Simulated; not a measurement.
Values are calculated unless marked as measured or tabulated.
All-electron atom: the tin ion Sn2+ in [Kr] 4d9 5s2 5d1 (not the ground configuration).

Level of theory: Dirac Kohn-Sham, exchange-only PBE, spin-unpolarised, spherical densities, point nucleus; open shells fill j = l - 1/2 first (a radial shooting solver on a logarithmic mesh with Libxc functionals).

Energy parts (hartree):
part                    energy
total              -6174.29661
kinetic             6504.31741
electron-nucleus  -14945.03663
Hartree             2428.04985
exchange            -161.62723

Orbitals (lengths in bohr, moments of r in powers of bohr):
| orbital | occ. | eigenvalue (hartree) | <r^4> |
|---|---|---|---|
| 1s1/2 | 2 | -1066.624 | 3.406e-06 |
| 2s1/2 | 2 | -161.8461 | 0.0005912 |
| 2p1/2 | 2 | -151.2463 | 0.0003811 |
| 2p3/2 | 4 | -142.7693 | 0.0004480 |
| 3s1/2 | 2 | -32.04114 | 0.02646 |
| 3p1/2 | 2 | -27.73720 | 0.02568 |
| 3p3/2 | 4 | -26.18895 | 0.02915 |
| 3d3/2 | 4 | -18.58457 | 0.02490 |
| 3d5/2 | 6 | -18.26486 | 0.02591 |
| 4s1/2 | 2 | -5.88990 | 0.8364 |
| 4p1/2 | 2 | -4.45157 | 1.093 |
| 4p3/2 | 4 | -4.16831 | 1.248 |
| 4d3/2 | 4 | -1.90050 | 3.003 |
| 4d5/2 | 5 | -1.85977 | 3.151 |
| 5s1/2 | 2 | -1.09702 | 37.61 |
| 5p1/2 | 0 | -0.78181 | 71.49 |
| 5p3/2 | 0 | -0.75046 | 80.87 |
| 6s1/2 | 0 | -0.38068 | 949.1 |
| 5d3/2 | 1 | -0.37324 | 430.8 |
| 5d5/2 | 0 | -0.37053 | 443.5 |
| 4f5/2 | 0 | -0.19901 | 1894 |
| 4f7/2 | 0 | -0.19896 | 1898 |

The highest occupied level is 5d3/2 at -10.157 eV. The configuration is held as typed, so some empty levels lie below it. Summed over all electrons, <r^2> = 47.70 bohr^2, which gives a Langevin (diamagnetic) susceptibility term of -37.8 x 10^-6 cm^3/mol.

Time and hardware: the calculation behind this needed 0.22 s of wall time on one thread (processor not recorded).
